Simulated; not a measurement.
Values are calculated unless marked as measured or tabulated.
Ionisation ladder of platinum, from Pt XLV to Pt LXVI. Each ion is in the ground configuration listed by NIST, and IE = E(next ion) - E(this ion). Level of theory: scalar-relativistic Kohn-Sham, PBEsol, spin-polarised, spherical densities, finite nucleus; open shells are filled with parallel spins first (spin-orbit coupling, left out, can overturn this in heavy ions); Fermi nuclear charge, rms radius 5.427 fm (a radial shooting solver on a logarithmic mesh with Libxc functionals).

species        configuration  E (hartree)  IE, Delta-SCF (eV)  -e(HOMO) (eV)     HOMO  IE, NIST (eV)       kind  error (eV)
Pt XLV     [Ar] 3d10 4s2 4p4  -17102.0788              2323.5         2296.8  4p down           2291     theory       +32.5
Pt XLVI    [Ar] 3d10 4s2 4p3  -17016.6900              2397.1         2368.9    4p up           2350     theory       +47.1
Pt XLVII   [Ar] 3d10 4s2 4p2  -16928.5970              2455.9         2427.9    4p up           2536     theory       -80.1
Pt XLVIII  [Ar] 3d10 4s2 4p1  -16838.3448              2513.8         2486.3    4p up           2603     theory       -89.2
Pt XLIX        [Ar] 3d10 4s2  -16745.9655              2774.9         2747.4       4s           2762     theory       +12.9
Pt L           [Ar] 3d10 4s1  -16643.9906              2841.1         2813.4    4s up           2828  semi-emp.       +13.3
Pt LI              [Ar] 3d10  -16539.5815              4744.3         4679.2       3d           4715       exp.       +29.3
Pt LII              [Ar] 3d9  -16365.2329              4880.1         4814.6  3d down           4839     theory       +41.1
Pt LIII             [Ar] 3d8  -16185.8908              5017.0         4951.0  3d down           4980     theory       +37.0
Pt LIV              [Ar] 3d7  -16001.5197              5154.7         5088.3  3d down           5128     theory       +26.7
Pt LV               [Ar] 3d6  -15812.0897              5292.9         5226.3  3d down           5270     theory       +22.9
Pt LVI              [Ar] 3d5  -15617.5797              5471.7         5402.7    3d up           5410     theory       +61.7
Pt LVII             [Ar] 3d4  -15416.4968              5615.7         5546.2    3d up           5654     theory       -38.3
Pt LVIII            [Ar] 3d3  -15210.1248              5760.5         5690.6    3d up           5800     theory       -39.5
Pt LIX              [Ar] 3d2  -14998.4294              5906.1         5835.9    3d up           5959     theory       -52.9
Pt LX               [Ar] 3d1  -14781.3827              6052.3         5981.8    3d up           6106     theory       -53.7
Pt LXI                  [Ar]  -14558.9660              6652.3         6591.7       3p           6517     theory      +135.3
Pt LXII         [Ne] 3s2 3p5  -14314.4973              6780.9         6720.6  3p down           6646     theory      +134.9
Pt LXIII        [Ne] 3s2 3p4  -14065.3050              6907.2         6848.2  3p down           6787     theory      +120.2
Pt LXIV         [Ne] 3s2 3p3  -13811.4706              7074.0         7011.4    3p up           6918     theory      +156.0
Pt LXV          [Ne] 3s2 3p2  -13551.5066              7205.3         7143.1    3p up           7512     theory      -306.7
Pt LXVI         [Ne] 3s2 3p1  -13286.7151              7334.4         7273.5    3p up           7660     theory      -325.6

Reference values: NIST Atomic Spectra Database (exp. = measured, semi-emp. = semi-empirical, theory = theoretical value adopted there). Errors are taken from the NIST values before rounding. The ionisation energy per charge of the ion left behind rises most, in proportion, at Pt LI ([Ar] 3d10), from 56.822 to 93.025 eV. Open shells are spherical and high-spin; term and fine-structure splittings are not resolved. Spin-orbit splitting is averaged out at the scalar-relativistic level.

Time and hardware: 23 timed runs behind this took 0.14 to 0.26 s of wall time each (median 0.2 s), on one thread (processor not recorded).
